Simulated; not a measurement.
Harmonic frequencies (cm⁻¹) at PBE0-D4/def2-TZVP from the program: 77, 95, 155, 207, 276, 503, 668, 739, 754, 786, 880, 938, 952, 1154, 1182, 1217, 1275, 1445, 1449, 1482, 1494, 1500, 2182, 2239, 3006, 3047, 3065, 3115, 3129, 3137.

Each molecule was computed in one conformer, which needn't be the lowest.

Which molecule is it?
A. `CO[SiH2]C`
B. `CCO[SiH3]`
C. `CC[SiH2]O`
D. `CO[SiH](C)Cl`

A.

Wall times of runs on species here: PBE0-D4/def2-TZVP vibrational analysis (4 runs), 65 s to 2 min each. They ran on 4 threads of various Arm Neoverse and Intel Xeon processors (where recorded). Some shared hosts; development build.
